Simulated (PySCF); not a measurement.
**Computed data sheet: Ga(NHMe2)H3 (`[H][Ga]([H])([H])<-[NH](C)C`)**

Species: Ga(NHMe2)H3, C2H10GaN.
Cartesian coordinates in Å at the PBE0-D3(BJ)/def2-SVP level; atoms count from 1:
```
atom  x, y, z in Å
Ga1    0.1394    0.2855   -1.8500
N2     0.1669    0.3069    0.2882
C3     0.9604   -0.7988    0.8198
C4    -1.1888    0.3494    0.8326
H5     0.6371    1.1858    0.5079
H6     1.9736   -0.7597    0.3982
H7     0.5006   -1.7486    0.5115
H8     1.0192   -0.7728    1.9217
H9    -1.1894    0.4133    1.9345
H10   -1.7252    1.2119    0.4153
H11   -1.7235   -0.5624    0.5303
H12    1.7031    0.3086   -2.1119
H13   -0.6706    1.6260   -2.0948
H14   -0.6223   -1.0889   -2.0601
```

From PBE0-D3(BJ)/def2-SVP geometry optimisation, gas phase (PySCF):

```
Point group                  : Cs
Rotational constants A, B, C : 7.693, 2.534, 2.081 GHz
```

PBE0/def2-SVPD ground state and vertical TDDFT (core frozen in the response) (PySCF):

```
Dipole moment                                                     : 4.88 D
HOMO energy                                                       : -7.43 eV
LUMO energy                                                       : -0.03 eV
HOMO–LUMO gap                                                     : 7.40 eV
Lowest singlet excitation                                         : 6.30 eV (197 nm, f = 0.022)
Strongest line among the 15 lowest singlet transitions            : S15 at 8.40 eV (148 nm, f = 0.233)
Lowest triplet excitation (Tamm–Dancoff)                          : 6.00 eV
Static isotropic polarisability                                   : 70.5 au
Electronic spatial extent ⟨r²⟩ about the centre of nuclear charge : 630 bohr²
```

**B3LYP/pcSseg-1 (pcSseg-2 on Ga) ground state and GIAO shieldings, non-relativistic (PySCF)**

```
13C chemical shifts (computed TMS as zero) by class         : 41.0 (C3/C4) ppm
1H chemical shifts (computed TMS as zero) by class          : 4.24 (H12/H13/H14), 2.50 (H6/H7/H8/H9/H10/H11), 1.33 (H5) ppm
Isotropic shieldings of nuclei other than C and H, by class : 215 (N2), 1466 (Ga1) ppm
```

PBE/pcJ-1 Ga:pcSseg-1 indirect spin-spin coupling, non-relativistic, gas phase; spin–dipole term left out for some pairs (PySCF):

```
Largest of the computed one-bond spin–spin couplings (means over like bonds) : 13C–1H +131.4 (C3–H6 and 5 like it), 15N–1H -65.8 (N2–H5), 15N–13C -2.9 (N2–C3 and 1 like it) Hz
```

**delta-SCF UKS SCAN, pcX-2 on the ionised atom, pcseg-1 elsewhere, spin-free X2C (PySCF)**

```
Core binding energies : C1s 292.3 (C3/C4), N1s 406.6 (N2) eV
```

Monoisotopic mass (most abundant isotopes): 117.0069 u.

The vertical singlet–triplet gap S1 − T1 is 0.30 eV (TDDFT singlet less Tamm–Dancoff triplet). The principal polarisabilities are 64.9, 71.9 and 74.5 au; their mean is the isotropic value. The 15 singlets span 6.30 to 8.40 eV, and their oscillator strengths add up to 0.81. The rotational constants make it an asymmetric top with κ = (2B − A − C)/(A − C) = -0.84, nearer the prolate limit (−1). In atomic units the dipole is 1.92 e·bohr (1 au = 2.5417 D). The polarisability is 10.44 Å³ as a volume (1 au = 0.148185 Å³), or 1.17 au for each of the 60 electrons. The largest Löwdin shares of the HOMO are 0.40 on Ga1, 0.31 on H12 and 0.22 on H13.

 Relativistic effects, spin–orbit coupling among them, are left out (core-ionisation runs apart) although an element past zinc is present. Atoms bound to Ga lack the heavy atom's spin–orbit term in their shielding, so their NMR values are less reliable. NMR classes are plain means over equivalent atoms (diastereotopic ones count apart unless rotation or inversion swaps them), as if these changed places fast; in this geometry the members of some classes differ.

For the core-ionisation job (SCAN ΔSCF), the run took 37 s on Intel Xeon at 2.50 GHz, one thread, shared host with 64 logical CPUs at a one-minute load of 59, and the process peaked at 0.61 GiB of memory.
